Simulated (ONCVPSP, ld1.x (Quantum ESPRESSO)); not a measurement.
# Hardness and transferability of assorted potentials

Generated with ld1.x 7.5 (TM, RRKJ, ultrasoft, PAW), atompaw 4.2 or ONCVPSP 4.0.1. The cutoff is in Ry: for ld1.x and atompaw files where the sum of valence levels is converged to 10 mRy in a Bessel basis, for ONCV files where the hardest occupied wave has 1 mHa per electron of residual kinetic energy. The error is the largest all-electron minus pseudo excitation energy over each file’s own test configurations (ionisations up to +4, promotions, holes and added fractions of an electron), all of which were solved. The labels leave out finer settings (local radius, basis sizes, second energies), which also bear on the numbers. Spin-polarised tests are not counted. The rows are a selection from randomly drawn settings: files with unsolved tests, undetermined cutoffs or missed reference levels are left out.

A true bound ghost makes a file unfit for plane-wave use even where its test errors are small: the radial tests pick states by their node count and pass the ghost by.

```csv
element,potential,cutoff (Ry),largest error (meV),bound ghosts
C,"ONCV, PBE, scalar-relativistic, rc 1.00/2.35/2.30 (spd), local smoothed, core correction no, reference 2s1.5 2p2.5, qcut 6.6/5.6/3.8, projectors 2/3/2",40,+512,none
F,"ONCV, LDA (Perdew-Zunger), scalar-relativistic, rc 0.40/1.25 (sp), local smoothed, core correction no, reference 1s2 2s2 2p4, qcut 31/9.5, projectors 2/1",794,+1573,none
Mg,"PAW, PBE, scalar-relativistic, rc 3.00/2.70 (sp), local smoothed, core correction yes, reference 3s2 3p0",6,-13,none
La,"ONCV, PW91, scalar-relativistic, rc 1.60/1.75/3.25/3.55 (spdf), local smoothed, core correction yes, reference 5s2 5p6 5d1, qcut 3.3/3.8/4.9/2.9, projectors 2/1/2/2",107,-1.5,none
Pr,"ONCV, BLYP, scalar-relativistic, rc 3.06/2.88/4.22 (spd), local smoothed, core correction yes, reference 5s2 5p6 5d1 6s2, qcut 5.4/4.8/5, projectors 2/2/2",12,-25,none
Np,"ONCV, PBE, scalar-relativistic, rc 2.65/2.40/3.40/1.75 (spdf), local smoothed, core correction no, reference 5f3.5 6p6 6d1.5 7s2, qcut 2.2/6.4/4.7/8.7, projectors 2/3/1/1",67,-124,s
Cm,"ONCV, PBE, fully relativistic, rc 2.30/2.85/3.85/1.45 (spdf), local smoothed, core correction yes, reference 5f6.5 6s2 6p6 6d1.5 7s2, qcut 3.9/6.1/4/13.6, projectors 2/2/2/2",125,+19,none
```

Problem. Fill in the row for La: ONCV, PBE, fully relativistic, rc 2.55/1.90/3.75/3.85 (spdf), local smoothed, core correction yes, reference 5s2 5p6 5d1 6s1, qcut 5/4.7/4.3/2.9, projectors 2/1/2/2.

Solution. cutoff 34 Ry, largest error +30 meV, bound ghosts: none.

Problem. Fill in the row for Po: ONCV, PBEsol, fully relativistic, rc 1.90/2.30/1.45 (spd), local smoothed, core correction no, reference 5d10 6s2 6p4, qcut 2.8/4.3/12, projectors 1/3/2.

Solution. cutoff 68 Ry, largest error +21 meV, bound ghosts: s.

Cost: 9 timed runs behind this needed 2.1 to 14 s of wall time each (median 6.7 s), on one thread (processor not recorded).
